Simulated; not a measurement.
`C#C[SiH](F)F` + H₂ → `C#C[SiH2]F` + H–F at 600 K and 1 bar (hydrogenolysis of the Si–F bond).

Isolated molecules relaxed with PBE0-D4/def2-TZVP; ΔE leaves out vibrations. CBS: MP2 limit from def2 TZ/QZ plus the TZ coupled-cluster correction, frozen cores. This one scheme is used for every species.

| species | CCSD(T)/CBS energy (Eh) | H − E (kJ/mol) | S (J/(mol·K)) |
| --- | --- | --- | --- |
| `C#C[SiH](F)F` | -566.05448 | 139.3 | 390.9 |
| H₂ | -1.17544 | 43.9 | 150.8 |
| `C#C[SiH2]F` | -466.78369 | 147.9 | 365.5 |
| H–F | -100.39570 | 42.3 | 194.0 |

H − E and S are ideal-gas, rigid-rotor, harmonic terms from PBE0-D4/def2-TZVP. For small species the MP2-based limit differs from directly extrapolated CCSD(T) by up to some mEh (0.8 for H₂); such offsets cancel only in part. 1 Eh = 2625.50 kJ/mol, R = 8.31446 J/(mol·K).

Q: By hand: ΔE, ΔH, ΔS and ΔG.

A: ΔE = (-466.78369) + (-100.39570) − (-566.05448) − (-1.17544) = 0.05053 Eh = 132.7 kJ/mol. Δ(H − E) = 147.9 + 42.3 − 139.3 − 43.9 = 7.0, so ΔH = 139.7 kJ/mol. ΔS = 365.5 + 194.0 − 390.9 − 150.8 = 17.8 J/(mol·K). ΔG = 139.7 − 600 × (17.8)/1000 = 129.0 kJ/mol.

Q: By hand: the equilibrium constant, and the temperature at which ΔG would vanish if ΔH and ΔS stayed fixed.

A: log₁₀ K = −ΔG/(RT ln 10) = -11.2. ΔG = 0 at ΔH/ΔS = 7848 K, far beyond where these terms or the molecules hold.

ΔH outweighs TΔS. A doubt of 5 kJ/mol in ΔE shifts log₁₀ K by 0.4 here. These are equilibria of isolated gas molecules and say nothing of rates. Largest T1 diagnostic: 0.013 (customary marks: 0.02 for closed shells, 0.045 for open ones).

Wall-clock times of runs on species here (2 to 7 atoms): PBE0-D4/def2-TZVP relaxation (4 runs), 0.15 to 26 s each; PBE0-D4/def2-TZVP vibrational analysis (4 runs), 0.15 s to 4.4 min each. They ran on 2 threads (processor not recorded). The program was a development build.
